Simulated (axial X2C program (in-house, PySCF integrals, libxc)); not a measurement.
Results of a calculation; reference values are marked as such.
## LvS⁻: input and output of an EOM-EA-CCSD run

Program: an in-house all-electron X2C program for linear molecules (integrals from PySCF).

Input and command:
```json
{"zs": [116, 16], "q": -1, "bas": ["dyall-acv3z", "dyall-av3z"], "r0": 2.69, "eom": "ea", "thr": -1.0, "nmax": 92, "grid": [1, 0.96, 1.045, 0.92, 1.09, 1.15], "rq": 0}
```
```bash
python soeom_b.py task.json out
```

Keys: zs atomic numbers; q charge; bas basis sets; r0 starting distance in Å; eom kind of EOM run; thr threshold in hartree for freezing inner shells (an s shell follows its p shell); nmax most natural virtual spinors; grid distances as factors; rq charge at which the geometry is sought.

Output at R = 2.531 Å (near the PBE0 minimum at charge 0 of the determinant lowest at the starting distance; the state shown can have its own minimum elsewhere), reference LvS:

```
two-component X2C + atomic mean field  HF
basis functions 260  fitting functions 1283  grid points 5082
iter        total energy     max residual
   1     -52506.064539691     4.32e+00
   2     -52506.121181840     2.95e-02
   3     -52506.121943444     3.60e-03
   4     -52506.122212477     2.38e-03
   5     -52506.122380249     6.90e-04
   6     -52506.122463407     5.66e-04
   7     -52506.122530228     5.28e-04
   8     -52506.122590720     2.74e-04
   9     -52506.122619596     3.39e-05
  10     -52506.122619959     8.23e-06
  11     -52506.122619970     3.82e-06
  12     -52506.122619972     1.30e-06
converged
one-electron -70977.80664244  Coulomb 18941.03465312  exact exchange -786.31745919  xc functional 0.00000000  nuclear repulsion 388.04934945  atomic mean-field constant -71.08252092
correlated 12  virtual 278  natural virtual 92  E(MP2) -0.269764974  MP2 remainder -0.036732709
iter   CCSD correlation   residual
   1     -0.235852581   1.74e-01
   2     -0.243302993   9.50e-02
   3     -0.247147568   3.82e-02
   4     -0.247503223   1.89e-02
   5     -0.247681398   1.06e-02
   6     -0.247761014   4.57e-03
   7     -0.247778127   2.14e-03
   8     -0.247793504   6.95e-04
   9     -0.247799505   2.80e-04
  10     -0.247796299   1.28e-04
  11     -0.247796040   4.87e-05
  12     -0.247795302   2.63e-05
  13     -0.247795263   1.54e-05
  14     -0.247795226   9.40e-06
  15     -0.247795276   4.80e-06
  16     -0.247795241   2.11e-06
  17     -0.247795240   1.11e-06
(T) -0.014903610  T1 0.0512  D1 0.1203  max T2 0.092
EOM-EA-CCSD roots
2*Omega      energy/Eh   energy/eV  one-particle weight
    1      -0.01226100     -0.3336      0.975
    1       0.02053431      0.5588      0.986
    1       0.03214798      0.8748      0.982
    1       0.05064657      1.3782      0.975
    1       0.08070514      2.1961      0.979
    3      -0.03236434     -0.8807      0.956
    3       0.03485819      0.9485      0.991
    3       0.08769140      2.3862      0.982
    3       0.10607915      2.8866      0.953
    5       0.08902746      2.4226      0.980
    5       0.14088479      3.8337      0.000
    7       0.13632368      3.7096      0.000
```
T1 in the output is the amplitude norm over the root of the electron number; divide by √2 for the Lee–Taylor value.

Reference electrons by ω block (each with its −ω partner): 1/2: 37, 3/2: 19, 5/2: 8, 7/2: 2. Root energies count from the CCSD energy of the reference. The reference has large amplitudes (orbital relaxation or multireference character). Roots of positive energy are unbound. The reference need not be the lowest state of its species. All roots sought are printed; those with a small one-particle weight need a further excitation, are placed far too high, and may in truth lie low or lowest. Inner shells are frozen, and levels at this size can be off by some tenths of an eV.

The run behind this (2 atoms in its input) took 14 s on one thread of Arm Neoverse V2. The host was shared, so the time is rough.
